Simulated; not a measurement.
Isolated molecules relaxed with PBE0-D4/def2-TZVP; ΔE leaves out vibrations. CCSD(T)/CBS is the MP2 limit (def2-TZVPP, def2-QZVPP) plus CCSD(T) − MP2 in def2-TZVPP, frozen cores. Functionals use def2-TZVPP. B3LYP here is the variant with VWN-RPA as its local correlation; programs differ in this. def2 core potentials past Kr. For Ge, Te outer-core shells are correlated without core-valence functions, which leaves a few kJ/mol of doubt a bond. Scalar relativity is left out up to krypton. Each species was taken in one conformer, which may not be the lowest.

`CC#C[O][GeH3]` + `[GeH3][TeH]` → `[GeH3][Te][GeH3]` + `CC#CO`  (ligand exchange at a Ge–O bond)

`CC#C[O][GeH3]`:

Cartesian coordinates in Å:
```
C -0.183 -0.569 2.450
C 0.197 -0.018 1.160
C 0.526 0.451 0.103
O 0.894 0.966 -1.027
Ge 0.004 0.420 -2.514
H -0.364 0.223 3.182
H -1.099 -1.161 2.373
H 0.598 -1.221 2.852
H -1.470 0.788 -2.317
H 0.685 1.215 -3.629
H 0.212 -1.094 -2.633
```

`[GeH3][TeH]`:

Cartesian coordinates in Å:
```
Ge 0.510 0.384 0.189
Te -1.865 -0.157 -0.589
H 1.539 -0.068 -0.857
H 0.547 1.911 0.341
H 0.804 -0.290 1.536
H -1.535 -1.781 -0.620
```

`[GeH3][Te][GeH3]`:

Z-matrix (Å, degrees):
```
Ge
Te 1 2.555
H 1 1.535 2 106.8
H 1 1.537 2 110.0 3 119.6
H 1 1.537 2 110.1 3 -119.6
Ge 2 2.555 1 91.9 3 -179.6
H 6 1.535 2 106.8 1 179.7
H 6 1.537 2 110.1 1 60.1
H 6 1.537 2 110.1 1 -60.6
```

`CC#CO`:

Cartesian coordinates in Å:
```
C 0.019 -0.593 1.274
C -0.078 0.063 -0.018
C -0.158 0.603 -1.086
O -0.318 1.227 -2.225
H 0.429 -1.602 1.175
H 0.661 -0.036 1.962
H -0.966 -0.682 1.738
H 0.411 1.019 -2.819
```

```
          level  ΔE (eV)
        ωB97X-V    -0.29
         r2SCAN    -0.33
           PBE0    -0.41
          B3LYP    -0.27
CCSD/def2-TZVPP    -0.27
  HF/def2-QZVPP    -0.19
   HF/CBS(def2)    -0.19
  MP2/CBS(def2)    -0.43
```

Task: What does CCSD(T)/CBS give? (Estimate.)

Result: the program gave: -0.37 eV. The listed levels differ from it by 0.08, 0.04, -0.04, 0.10, 0.10, 0.18, 0.18, -0.06 eV.

Largest T1 diagnostic among the species: 0.012.

In def2-TZVPP, CCSD(T) changes the Hartree–Fock value by −0.08 eV (the triples alone add −0.01 eV) and MP2 changes it by −0.14 eV. The D4 term adds −0.04 eV with B3LYP and −0.02 eV with PBE0; it sums over pairs of atoms, weighted by their polarisabilities, and B3LYP, whose exchange is more repulsive, gets the larger term.

CCSD(T)/CBS has its own doubt, a few kJ/mol and more with outer-core shells, so smaller differences from it don't rank the levels.

Wall times of runs on species here (6 to 11 atoms): PBE0-D4/def2-TZVPP single point (4 runs), 1.5 to 3.3 s each; wB97X-V/def2-TZVPP single point (4 runs), 3.7 to 8.5 s each; MP2/def2-QZVPP single point (4 runs), 11 to 28 s each; PBE0-D4/def2-TZVP relaxation (4 runs), 12 to 26 s each; PBE0-D4/def2-TZVP vibrational analysis (3 runs), 55 s to 1.7 min each; CCSD(T)/def2-TZVPP single point (4 runs), 24 s to 4.4 min each. They ran on 2 to 4 threads of Arm Neoverse V1 or Intel Xeon Platinum 8488C (where recorded). Some hosts were shared, so the times are rough. The program was a development build.
